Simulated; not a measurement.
## 1,2-elimination from carbon

Start structure (C$_{2}$H$_{4}$BrF, closed shell), relaxed at PBE0-D4/def2-TZVP:

```
8
angstrom
Br 0.2585 -1.8038 -1.2784
C -0.4286 -0.1334 -0.5709
H -0.3249 0.6051 -1.3637
H -1.4837 -0.2967 -0.3558
C 0.2926 0.2982 0.6714
F 1.5942 0.6416 0.3902
H -0.2084 1.1831 1.0825
H 0.3004 -0.4941 1.4245
```

The step: C₂H₄BrF (FCCBr) → C₂H₃F (C=CF) + HBr; bonds formed: Br1–H8; bonds broken: Br1–C2, C5–H8. Program: an electronic-structure code. Basis: def2-TZVPP and def2-QZVPP. Cores are frozen in the correlated methods. Filled d shells of the heavier atoms are correlated. The def2 sets are not built for correlating such inner shells, so the correlated values are less sure here. Extrapolation: Hartree–Fock as exp(−7.88 √X), correlation as X^−2.97. Energies below are by CCSD(T) at an estimated basis limit (MP2 extrapolated from triple and quadruple zeta, plus CCSD(T) − MP2 in triple zeta).

(1) What are the electronic barrier and the energy of the step, from the start structure to the end structure? (An estimate is asked for; the value comes from the calculation.)

The T1 diagnostic stays at or below 0.023.

Answers

(1) Computed: Barrier 277.0 kJ/mol; step energy 74.2 kJ/mol (uphill); reverse barrier, their difference, 202.8 kJ/mol. Barrier and step energy count from the start structure, the reverse barrier from the end structure.

The saddle point: One imaginary mode of 1610i cm⁻¹.
| pair | start (Å) | saddle (Å) | end (Å) |
| --- | --- | --- | --- |
| Br1–H8 | 3.00 | 1.95 | 1.43 |
| Br1–C2 | 1.94 | 2.69 | 3.73 |
| C5–H8 | 1.09 | 1.28 | 2.55 |

Zero-point energy (harmonic, PBE0-D4): ZPE is 155.3 kJ/mol at the start and 133.2 kJ/mol at the saddle, so the barrier goes from 277.0 to 254.8 kJ/mol.

First-order rate constant out of the start structure at 298 K by transition-state theory, with harmonic vibrational free energies alone and no tunnelling: ΔA‡ = 254.2 kJ/mol, so k = (kB T/h) exp(−ΔA‡/kB T) ≈ 10^-32 s⁻¹ (an order of magnitude at best: rotation, the number of equivalent paths and anharmonicity are left out).

For scale, one of the runs: CCSD(T)/def2-TZVPP, 197 basis functions, launched by `dft run in.yaml --threads 4 --pin off --events-out ev --progress --plain --max-ram 9574MiB`. Hardware: 4 CPU threads of an Arm Neoverse V1, shared host. Wall time 94 s; peak host memory 2.6 GiB.
